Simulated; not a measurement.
Species: C$_{8}$H$_{7}$, SMILES `C=Cc1cc[c-]cc1` (charge -1, multiplicity 1).

**Question.** Give a relaxed geometry from B3LYP-D3(BJ)/def2-SVPD run with an electronic-structure code.

**Answer.** Several could match; the one computed here: the end point of this relaxation (other conformers can exist; outside a Z-matrix the atoms follow the SMILES, hydrogens last).
Z-matrix (Å, degrees):
```
C
C 1 1.4110
H 2 1.0990 1 118.32
C 2 1.3996 3 120.42 1 -180.00
H 4 1.1015 2 116.08 3 -0.01
C 1 1.4120 2 116.34 3 180.00
H 6 1.0962 1 119.32 2 -180.00
C 6 1.3968 7 119.98 1 -180.00
H 8 1.1014 6 115.84 7 -0.01
C 4 1.4196 5 119.31 2 179.99
C 1 1.4608 2 119.77 3 0.00
C 11 1.3495 1 129.26 2 180.00
H 12 1.0910 11 120.84 1 -179.99
H 12 1.0919 13 116.98 11 -179.99
H 11 1.0976 12 116.84 13 0.00
```
